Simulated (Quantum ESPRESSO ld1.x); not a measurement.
Values are calculated unless marked as measured or tabulated.
Q: The table gives one normalised radial function P(r) = r R(r) (large component) of At+ in [Hg] 6p4 (r in bohr). Code: ld1.x of Quantum ESPRESSO 7.5. Model: Dirac Kohn-Sham, PW86 exchange with PBE correlation, spin-unpolarised, spherical densities, point nucleus; open shells are shared between the two j in proportion to 2j + 1.

r           P
0.001129   0.0000
0.001554   0.0000
0.002158   0.0001
0.002972   0.0002
0.004125   0.0005
0.005681   0.0012
0.007886   0.0030
0.01086    0.0070
0.01508    0.0163
0.02076    0.0357
0.02882    0.0750
0.03969    0.1425
0.0551     0.2444
0.07588    0.3486
0.1053     0.3768
0.1451     0.2125
0.2014    -0.1722
0.2773    -0.5202
0.3849    -0.4424
0.5301     0.1508
0.73       0.8292
1.013      1.0693
1.396      0.8004
1.937      0.3837
2.668      0.1197
3.704      0.0207
5.101      0.0018
7.081      0.0001
9.751      0.0000
13.54      0.0000

Which n and l does it have? It may be an empty orbital.

A: n = 5, l = 2: the number of nodes gives n - l - 1 = 2, the rise at small r points to l (this Dirac orbital starts as r^gamma with gamma = sqrt((l + 1)^2 - (Z/c)^2) = 2.94; the j = 5/2 orbital of l + 1 starts with the same power, but with a smaller coefficient, and then steepens), and the extent must fit the shell. The curve is that of 5d5/2; the two j differ most near the nucleus, where j = l - 1/2 has the larger amplitude, and in heavy atoms j = l - 1/2 is also the more compact. 5d5/2: eigenvalue -46.706 eV, 2 radial nodes at r = 0.176, 0.496 bohr, <r> = 1.14 bohr, 90 % of the charge inside 1.69 bohr.

The calculation behind this took 0.98 s on one thread of Intel Xeon at 2.6 GHz. The host was shared with other jobs.
